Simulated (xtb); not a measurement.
xtb input (GFN2-xTB) for InF₃ as a triplet, an excited state (the ground state is a closed-shell singlet):

```bash
xtb mol.xyz --gfn 2 --ohess tight --chrg 0 --uhf 2
```
mol.xyz:
```
4

In    -0.02964887     0.00346843    -0.00961842
F     -1.69638225    -1.00049499     0.06122184
F      0.05534722     1.82266243    -0.76173646
F      1.65839432    -0.79605897     0.66716786
```

Output:

```
-----------------------------------------------------------
     |                   =====================                   |
     |                           x T B                           |
     |                   =====================                   |
     |                         S. Grimme                         |
     |          Mulliken Center for Theoretical Chemistry        |
     |                    University of Bonn                     |
      -----------------------------------------------------------

   xtb is free software: you can redistribute it and/or modify it under
   the terms of the GNU Lesser General Public License as published by
   the Free Software Foundation, either version 3 of the License, or
   (at your option) any later version.

   xtb is distributed in the hope that it will be useful,
   but WITHOUT ANY WARRANTY; without even the implied warranty of
   MERCHANTABILITY or FITNESS FOR A PARTICULAR PURPOSE.  See the
   GNU Lesser General Public License for more details.

   Cite this work as:
   * C. Bannwarth, E. Caldeweyher, S. Ehlert, A. Hansen, P. Pracht,
     J. Seibert, S. Spicher, S. Grimme, WIREs Comput. Mol. Sci., 2020, 11,
     e01493. DOI: 10.1002/wcms.1493

   for GFN2-xTB:
   * C. Bannwarth, S. Ehlert and S. Grimme., J. Chem. Theory Comput., 2019,
     15, 1652-1671. DOI: 10.1021/acs.jctc.8b01176
   for GFN1-xTB:
   * S. Grimme, C. Bannwarth, P. Shushkov, J. Chem. Theory Comput., 2017,
     13, 1989-2009. DOI: 10.1021/acs.jctc.7b00118
   for GFN0-xTB:
   * P. Pracht, E. Caldeweyher, S. Ehlert, S. Grimme, ChemRxiv, 2019, preprint.
     DOI: 10.26434/chemrxiv.8326202.v1
   for GFN-FF:
   * S. Spicher and S. Grimme, Angew. Chem. Int. Ed., 2020, 59, 15665-15673.
     DOI: 10.1002/anie.202004239

   for ALPB and GBSA implicit solvation:
   * S. Ehlert, M. Stahn, S. Spicher, S. Grimme, J. Chem. Theory Comput.,
     2021, 17, 4250-4261. DOI: 10.1021/acs.jctc.1c00471

   for ddCOSMO and CPCM-X implicit solvation:
   * M. Stahn, S. Ehlert, S. Grimme, J. Phys. Chem. A,
     2023, XX, XXXX-XXXX. DOI: 10.1021/acs.jpca.3c04382

   for DFT-D4:
   * E. Caldeweyher, C. Bannwarth and S. Grimme, J. Chem. Phys., 2017,
     147, 034112. DOI: 10.1063/1.4993215
   * E. Caldeweyher, S. Ehlert, A. Hansen, H. Neugebauer, S. Spicher,
     C. Bannwarth and S. Grimme, J. Chem. Phys., 2019, 150, 154122.
     DOI: 10.1063/1.5090222
   * E. Caldeweyher, J.-M. Mewes, S. Ehlert and S. Grimme, Phys. Chem. Chem. Phys.
     2020, 22, 8499-8512. DOI: 10.1039/D0CP00502A

   for sTDA-xTB:
   * S. Grimme and C. Bannwarth, J. Chem. Phys., 2016, 145, 054103.
     DOI: 10.1063/1.4959605

   in the mass-spec context:
   * V. Asgeirsson, C. Bauer and S. Grimme, Chem. Sci., 2017, 8, 4879.
[...]

Topologies differ in total number of bonds
Writing topology from bond orders to xtbtopo.mol

molecular dipole:
                 x           y           z       tot (Debye)
 q only:       -0.000      -0.005      -0.007
   full:       -0.000      -0.006      -0.008       0.025
molecular quadrupole (traceless):
                xx          xy          yy          xz          yz          zz
 q only:       -2.324      -0.559      -1.457      -1.312       2.663       3.781
  q+dip:       -2.492      -0.600      -1.562      -1.406       2.855       4.054
   full:       -3.771      -0.909      -2.361      -2.127       4.318       6.132

           -------------------------------------------------
          |                Geometry Summary                 |
           -------------------------------------------------

      molecular mass/u    :      171.8132961
   center of mass at/Å    :       -0.0031368       0.0054481      -0.0134277
  moments of inertia/u·Å² :        0.1544921E+03   0.1550218E+03   0.3095095E+03
rotational constants/cm⁻¹ :        0.1091165E+00   0.1087437E+00   0.5446564E-01

           -------------------------------------------------
          |               Frequency Printout                |
           -------------------------------------------------
 projected vibrational frequencies (cm⁻¹)
eigval :       -0.00    -0.00    -0.00     0.00     0.00     0.00
eigval :       23.32    29.86    29.95   154.17   154.25   218.31
 reduced masses (amu)
   1: 32.42   2: 54.94   3: 67.48   4: 63.51   5: 57.88   6: 29.86   7: 50.78   8: 29.63
   9: 29.59  10: 40.15  11: 40.20  12: 19.00
 IR intensities (km·mol⁻¹)
   1:  0.01   2:  0.00   3:  0.00   4:  0.00   5:  0.00   6:  0.00   7: 11.23   8:  4.70
   9:  4.78  10:  1.51  11:  1.25  12:  0.01
 Raman intensities (Ä⁴*amu⁻¹)
   1:  0.00   2:  0.00   3:  0.00   4:  0.00   5:  0.00   6:  0.00   7:  0.00   8:  0.00
   9:  0.00  10:  0.00  11:  0.00  12:  0.00
 output can be read by thermo (or use thermo option).
 writing <g98.out> molden fake output.
 recommended (thermochemical) frequency scaling factor: 1.0
           -------------------------------------------------
          |             Thermodynamic Functions             |
           -------------------------------------------------

d3h symmetry found (for desy threshold:  0.10E+00) used in thermo

          ...................................................
          :                      SETUP                      :
          :.................................................:
          :  # frequencies                           6      :
          :  # imaginary freq.                       0      :
          :  linear?                             false      :
          :  only rotor calc.                    false      :
          :  symmetry                              d3h      :
          :  rotational number                       6      :
          :  scaling factor                  1.0000000      :
          :  rotor cutoff                   50.0000000 cm⁻¹ :
Note: The following floating-point exceptions are signalling: IEEE_DENORMAL
normal termination of xtb
          :  imag. cutoff                  -20.0000000 cm⁻¹ :
          :.................................................:

    mode    ω/cm⁻¹     T·S(HO)/kcal·mol⁻¹    T·S(FR)/kcal·mol⁻¹   T·S(vib)
   ------------------------------------------------------------------------
       1     23.32    -1.88715 (  4.52%)    -1.28150 ( 95.48%)    -1.30885
       2     29.86    -1.74074 ( 11.29%)    -1.20842 ( 88.71%)    -1.26851
       3     29.95    -1.73909 ( 11.40%)    -1.20760 ( 88.60%)    -1.26819
       4    154.17    -0.78118 ( 98.91%)    -0.72281 (  1.09%)    -0.78054
       5    154.25    -0.78089 ( 98.91%)    -0.72266 (  1.09%)    -0.78026
       6    218.31    -0.58827 ( 99.73%)    -0.61981 (  0.27%)    -0.58835
   ------------------------------------------------------------------------

   temp. (K)  partition function   enthalpy   heat capacity  entropy
                                   cal/mol     cal/K/mol   cal/K/mol   J/K/mol
 298.15  VIB  0.290E+04             2793.829      8.838     20.107
         ROT  0.347E+05              888.752      2.981     23.755
         INT  0.101E+09             3682.581     11.819     43.862
         TR   0.218E+28             1481.254      4.968     41.313
         TOT                        5163.8350    16.7867    85.1741   356.3686

       T/K    H(0)-H(T)+PV         H(T)/Eh          T*S/Eh         G(T)/Eh
   ------------------------------------------------------------------------
    298.15    0.822909E-02    0.961846E-02    0.404690E-01   -0.308505E-01
   ------------------------------------------------------------------------

         :::::::::::::::::::::::::::::::::::::::::::::::::::::
         ::                  THERMODYNAMIC                  ::
         :::::::::::::::::::::::::::::::::::::::::::::::::::::
         :: total free energy         -15.454084075849 Eh   ::
         ::.................................................::
         :: total energy              -15.423233548782 Eh   ::
         :: zero point energy           0.001389360483 Eh   ::
         :: G(RRHO) w/o ZPVE           -0.032239887550 Eh   ::
         :: G(RRHO) contrib.           -0.030850527067 Eh   ::
         :::::::::::::::::::::::::::::::::::::::::::::::::::::

optimized geometry written to: xtbopt.xyz

           -------------------------------------------------
          | TOTAL ENERGY              -15.423233548782 Eh   |
          | TOTAL ENTHALPY            -15.413615093345 Eh   |
          | TOTAL FREE ENERGY         -15.454084075849 Eh   |
          | GRADIENT NORM               0.000045862269 Eh/α |
          | HOMO-LUMO GAP               7.140129830589 eV   |
           -------------------------------------------------

------------------------------------------------------------------------
------------------------------------------------------------------------
 total:
 SCF:
 ANC optimizer:
 analytical hessian:
```
